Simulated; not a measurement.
## Molecular dynamics of LiH21O11

Input:

```yaml
crystal:
  lattice:
    - [7.232976, 0.0, 0.0]
    - [0.0, 7.232976, 0.0]
    - [0.0, 0.0, 7.232976]
  atoms:
    - { symbol: O, position: [0.2392309, 0.49709375, 0.5567789] }
    - { symbol: H, position: [0.33101058, 0.52467488, 0.65381061] }
    - { symbol: H, position: [0.31558836, 0.52466267, 0.44686741] }
    - { symbol: O, position: [0.51357743, 0.52136591, 0.20124013] }
    - { symbol: H, position: [0.56884354, 0.60088548, 0.10719925] }
    - { symbol: H, position: [0.57749346, 0.39749992, 0.19256757] }
    - { symbol: O, position: [0.63073525, 0.54917246, 0.57764434] }
    - { symbol: H, position: [0.6088747, 0.55675921, 0.44251619] }
    - { symbol: H, position: [0.69948434, 0.43152413, 0.59100225] }
    - { symbol: O, position: [0.35386402, 0.09502034, 0.52582522] }
    - { symbol: H, position: [0.3151532, 0.21881608, 0.56432838] }
    - { symbol: H, position: [0.44179532, 0.04701189, 0.62834172] }
    - { symbol: O, position: [0.99211742, 0.9104638, 0.18078464] }
    - { symbol: H, position: [0.94437363, 0.87495071, 0.05849462] }
    - { symbol: H, position: [0.90400538, 0.85727402, 0.26821342] }
    - { symbol: O, position: [0.14657242, 0.47519584, 0.05126757] }
    - { symbol: H, position: [0.07736699, 0.48857617, 0.16572884] }
    - { symbol: H, position: [0.27319034, 0.51196728, 0.08995012] }
    - { symbol: O, position: [1.02518791, 0.74082521, 0.8029159] }
    - { symbol: H, position: [1.05089945, 0.63410737, 0.88598924] }
    - { symbol: H, position: [1.06919895, 0.69307945, 0.681882] }
    - { symbol: O, position: [0.40088042, 0.91621427, 0.04990937] }
    - { symbol: H, position: [0.48078223, 0.94752609, -0.06817964] }
    - { symbol: H, position: [0.28012178, 0.8786662, 0.00238997] }
    - { symbol: O, position: [0.79349209, 0.19478737, 0.57246782] }
    - { symbol: H, position: [0.71670641, 0.10718416, 0.66131417] }
    - { symbol: H, position: [0.92245728, 0.16938441, 0.60104875] }
    - { symbol: O, position: [0.6489318, 0.18038541, 0.23922594] }
    - { symbol: H, position: [0.72075707, 0.17994716, 0.3601807] }
    - { symbol: H, position: [0.72917765, 0.12944124, 0.14357274] }
    - { symbol: Li, position: [0.40266217, 0.04658666, 0.27348969] }
    - { symbol: O, position: [0.59509009, 0.98436388, 0.76889879] }
    - { symbol: H, position: [0.64174891, 0.86305736, 0.73193426] }
basis:
  ecutwfc: 420.0
kpoints:
  mp_grid: { grid: [1, 1, 1] }
hamiltonian:
  xc: pbesol
scf:
  occupations: { method: fermi_dirac, width: 0.05 }
  lower_state_search: "off"
md:
  timestep: 0.75
  n_steps: 300
  ensemble: nvt_langevin
  temperature: 400.0
  initial_velocities: maxwell_boltzmann
  seed: 651705
  friction: 0.02
```

Launched with:

```bash
$ dft run input.yaml --threads 1 --pin off --max-ram 3072MiB --backend cpu --events-out ev --progress --plain --runs-dir out
```

It starts from a partly relaxed structure (largest force component 0.54 eV/Å).

Output, in part (step lines):

```
md step     0: t =     0.00 fs  T =   387.9 K  F+E_penalty+E_count = -6707.11559654 eV  E_kin = 1.654528 eV  (9 SCF iters)
md step     1: t =     0.75 fs  T =   366.3 K  F+E_penalty+E_count = -6707.01660583 eV  E_kin = 1.562375 eV  (8 SCF iters)
md step     2: t =     1.50 fs  T =   314.3 K  F+E_penalty+E_count = -6706.80064326 eV  E_kin = 1.340783 eV  (8 SCF iters)
md step     3: t =     2.25 fs  T =   286.3 K  F+E_penalty+E_count = -6706.63921107 eV  E_kin = 1.221286 eV  (8 SCF iters)
md step     4: t =     3.00 fs  T =   306.3 K  F+E_penalty+E_count = -6706.63916813 eV  E_kin = 1.306517 eV  (8 SCF iters)
md step     5: t =     3.75 fs  T =   315.9 K  F+E_penalty+E_count = -6706.72431955 eV  E_kin = 1.347660 eV  (6 SCF iters)
md step     6: t =     4.50 fs  T =   315.3 K  F+E_penalty+E_count = -6706.76304196 eV  E_kin = 1.344975 eV  (7 SCF iters)
md step     7: t =     5.25 fs  T =   299.6 K  F+E_penalty+E_count = -6706.70054730 eV  E_kin = 1.277814 eV  (7 SCF iters)
[... lines left out ...]
```

The steps, from the saved trajectory:

| time (fs) | T (K) | potential energy less start (eV) |
| --- | --- | --- |
| 0.0 | 388 | 0.000 |
| 7.5 | 220 | 0.678 |
| 15.0 | 188 | 0.848 |
| 22.5 | 249 | 0.703 |
| 30.0 | 267 | 0.925 |
| 37.5 | 372 | 0.756 |
| 45.0 | 348 | 0.924 |
| 52.5 | 341 | 0.679 |
| 60.0 | 342 | 0.791 |
| 67.5 | 379 | 0.567 |
| 75.0 | 371 | 0.657 |
| 82.5 | 470 | 0.398 |
| 90.0 | 380 | 0.553 |
| 97.5 | 431 | 0.277 |
| 105.0 | 390 | 0.662 |
| 112.5 | 513 | 0.343 |
| 120.0 | 451 | 0.561 |
| 127.5 | 485 | 0.744 |
| 135.0 | 465 | 0.672 |
| 142.5 | 418 | 0.861 |
| 150.0 | 405 | 0.700 |
| 157.5 | 384 | 0.928 |
| 165.0 | 456 | 0.810 |
| 172.5 | 414 | 0.816 |
| 180.0 | 424 | 0.730 |
| 187.5 | 471 | 0.367 |
| 195.0 | 426 | 0.597 |
| 202.5 | 376 | 0.790 |
| 210.0 | 513 | 0.260 |
| 217.5 | 432 | 0.317 |
| 225.0 | 417 | 0.399 |

All steps were run. A run of 0.23 ps of so small a system gives no equilibrium averages. Limits of this set-up: coarse k mesh.

Mean squared displacements from the first frame to the last, about the centre of mass: O 0.23 Å², H 0.47 Å², Li 0.07 Å².

Last frame:

```xyz
33
Lattice="7.2330 0.0000 0.0000 0.0000 7.2330 0.0000 0.0000 0.0000 7.2330" Properties=species:S:1:pos:R:3
O 2.051 3.502 4.259
H 2.958 3.799 4.486
H 1.901 3.955 3.429
O 3.944 3.676 1.380
H 4.338 4.122 0.611
H 4.543 2.860 1.542
O 4.508 4.277 4.524
H 4.790 4.287 3.571
H 4.960 3.457 4.737
O 2.202 0.886 3.744
H 2.256 1.843 4.020
H 2.787 0.401 4.327
O 7.056 7.229 1.295
H 7.109 6.585 0.614
H 7.652 6.942 1.926
O 1.177 3.268 0.603
H 0.959 2.401 0.300
H 2.132 3.246 0.825
O 7.943 5.635 6.541
H 7.918 4.702 6.783
H 8.321 5.582 5.615
O 2.840 7.431 0.424
H 3.478 7.526 -0.389
H 2.159 6.718 0.170
O 5.769 1.812 4.643
H 4.922 0.518 5.165
H 6.743 1.751 4.825
O 5.139 1.551 2.253
H 5.438 1.672 3.390
H 5.518 0.757 1.954
Li 3.275 0.631 2.233
O 4.193 7.044 5.407
H 4.479 6.199 5.018
```

Time of the run: 12 min on 1 thread of Arm Neoverse V1 (shared host), peak memory 0.41 GiB.
